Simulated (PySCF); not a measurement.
This PySCF input asks for the NMR shieldings of `C#C/C=C\OC[S][GeH3]`, C₅H₈GeOS; the geometry comes from GFN2-xTB.

```python
import basis_set_exchange as bse
import numpy as np
from pyscf import gto, dft
from pyscf.prop import nmr

atoms = """
C    -1.995892    2.080422   -0.875150
C    -2.020695    1.094010   -0.189614
C    -2.044979   -0.056075    0.622268
C    -1.092078   -0.990399    0.597108
O    -0.030730   -0.916777   -0.255136
C     1.024923   -1.777782   -0.017736
S     2.171166   -1.080954    1.242624
Ge    1.939014    1.002261    0.531440
H    -1.986170    2.940627   -1.475367
H    -2.886377   -0.171314    1.288774
H    -1.128610   -1.863645    1.238387
H     1.575621   -1.887430   -0.952751
H     0.704743   -2.757008    0.350357
H     2.015505    1.020887   -0.964094
H     0.654953    1.609007    1.001635
H     3.092006    1.763115    1.113327
"""
names = dict.fromkeys(["C", "O", "S", "Ge", "H"], "pcSseg-1")
basis = {el: gto.basis.parse(bse.get_basis(n, elements=[el], fmt="nwchem")) for el, n in names.items()}
mol = gto.M(atom=atoms, basis=basis, charge=0, verbose=0)
mf = dft.RKS(mol, xc="PBE0")
mf.grids.level = 2
mf.grids.alignment = dft.numint.BLKSIZE   # the property module wants whole blocks of grid points
mf.conv_tol = 1e-9
mf.kernel()

calc = nmr.RKS(mf)   # GIAO
C = mf.mo_coeff
Co = C[:, mf.mo_occ > 0]
resp = mf.gen_response(singlet=True, hermi=2)
def vind(x):   # induced exchange potential for any number of trial vectors
    d = np.einsum("pi,xij,qj->xpq", C, 2 * x.reshape(-1, C.shape[1], Co.shape[1]), Co, optimize=True)
    return np.einsum("xpq,pi,qj->xij", resp(d - d.transpose(0, 2, 1)), C, Co, optimize=True).ravel()
mo1, _ = nmr.rhf.solve_mo1(calc, with_cphf=vind)
sigma = calc.kernel(mo1)
for i, s in enumerate(sigma):   # ppm
    print("%2d %-2s %9.2f" % (i, mol.atom_pure_symbol(i), np.trace(s) / 3))
```

Problem. What does it print?

Solution. 
```
 0 C      93.09
 1 C     104.71
 2 C      90.82
 3 C      20.28
 4 O     177.05
 5 C     111.11
 6 S     601.40
 7 Ge   1505.61
 8 H      28.83
 9 H      26.75
10 H      25.31
11 H      26.29
12 H      26.94
13 H      27.13
14 H      26.96
15 H      27.50
```

These numbers come from an equivalent density-fitted implementation of the same equations, which agrees with the script to about 0.01 ppm for H and up to a few tenths of a ppm for heavy atoms, so last digits may differ.

Relativistic effects, spin–orbit coupling among them, are left out; they matter for Ge and for the light atoms bonded to it.

Size and cost of the density-fitted run: 207 basis functions, 65 s wall time on 1 thread of an Arm Neoverse N1, shared host; peak memory 0.95 GiB.
